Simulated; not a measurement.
`C[Si](Cl)(Cl)I` + `OC1=NC1` → `COC1=NC1` + `Cl[SiH](Cl)I`  (substitution at a C–Si bond)

Program: an electronic-structure code. Geometries: PBE0-D4/def2-TZVP. ΔE: electronic, gas phase. CCSD(T)/CBS is the MP2 limit (def2-TZVPP, def2-QZVPP) plus CCSD(T) − MP2 in def2-TZVPP, frozen cores. Functionals use def2-TZVPP. HSE06 is defined as in plane-wave codes. Elements past krypton have def2 core potentials. For I outer-core shells are correlated without core-valence functions, which leaves a few kJ/mol of doubt a bond. Each species was taken in one conformer, which may not be the lowest.

`C[Si](Cl)(Cl)I`:

Cartesian coordinates in Å:
```
C -0.214 0.919 -0.501
Si 0.212 -0.675 0.324
Cl 0.261 -2.187 -1.048
Cl 2.057 -0.549 1.190
I -1.421 -1.226 2.037
H 0.533 1.147 -1.265
H -0.231 1.726 0.234
H -1.196 0.845 -0.971
```

`OC1=NC1`:

Z-matrix (Å, degrees):
```
C
C 1 1.421
N 1 1.559 2 49.1
H 1 1.087 2 120.8 3 99.7
H 1 1.087 2 120.8 3 -99.7
O 2 1.314 1 146.5 3 180.0
H 6 0.968 2 108.5 1 -180.0
```

`COC1=NC1`:

Cartesian coordinates in Å:
```
C 0.332 -1.052 1.362
O -0.687 -0.446 0.556
C -0.211 0.306 -0.400
N 0.865 0.710 -0.889
C -0.494 1.158 -1.503
H -0.189 -1.646 2.108
H 0.971 -1.687 0.746
H 0.938 -0.282 1.842
H -0.777 2.196 -1.346
H -0.747 0.743 -2.476
```

`Cl[SiH](Cl)I`:

Z-matrix (Å, degrees):
```
Si
Cl 1 2.034
I 1 2.417 2 110.1
Cl 1 2.034 2 109.2 3 121.0
H 1 1.472 2 108.9 3 -120.2
```

```json
{"species": "`C[Si](Cl)(Cl)I`", "HSE06-D4 energy (Eh)": "-1547.26035"}
{"species": "`OC1=NC1`", "HSE06-D4 energy (Eh)": "-207.75936"}
{"species": "`COC1=NC1`", "HSE06-D4 energy (Eh)": "-247.02265"}
{"species": "`Cl[SiH](Cl)I`", "HSE06-D4 energy (Eh)": "-1507.95860"}
```

(1) Work out ΔE.

(2) What do rigid-rotor, harmonic-oscillator terms from PBE0-D4/def2-TZVP frequencies (298.15 K, 1 bar) make of the CCSD(T)/CBS value? (Best estimate.)

Largest T1 diagnostic among the species: 0.013.

Results:

(1) ΔE = (-247.02265) + (-1507.95860) − (-1547.26035) − (-207.75936) = 0.03846 Eh = +24.1 kcal/mol. CCSD(T)/CBS gives +23.6 kcal/mol.

(2) The program gave: ΔZPE = -0.2 kcal/mol, ΔH = +23.2 kcal/mol, ΔS = 3 J/(mol·K), ΔG = +23.0 kcal/mol.

The D4 term adds +1.5 kcal/mol with B3LYP and +0.8 kcal/mol with PBE0; it sums over pairs of atoms, weighted by their polarisabilities, and B3LYP, whose exchange is more repulsive, gets the larger term. Leaving LDA and LC-ωPBE aside and taking each functional with its dispersion term where it has one, the values, not all of them listed here, spread over 2.2 kcal/mol, from BLYP-D4 to PBE-QIDH. LDA lies +0.9 kcal/mol from PBE without D4.

B3LYP here is the variant with VWN-RPA as its local correlation; programs differ in this.

Wall times of runs on species here (5 to 10 atoms): BLYP-D4/def2-TZVPP single point (4 runs), 1.4 to 2.6 s each on 2 to 4 threads; LC-wPBE/def2-TZVPP single point (2 runs), 1.7 to 3.3 s each on 2 threads; HSE06-D4/def2-TZVPP single point, 4.5 s on 2 threads; MP2/def2-QZVPP single point (4 runs), 11 to 30 s each on 2 to 4 threads; CCSD(T)/def2-TZVPP single point (4 runs), 28 s to 2.9 min each on 2 to 4 threads; PBE0-D4/def2-TZVP vibrational analysis (4 runs), 57 s to 3 min each on 2 to 4 threads. They ran on Arm Neoverse V1 or Intel Xeon Platinum 8581C (where recorded). Some hosts were shared, and the program was a development build.
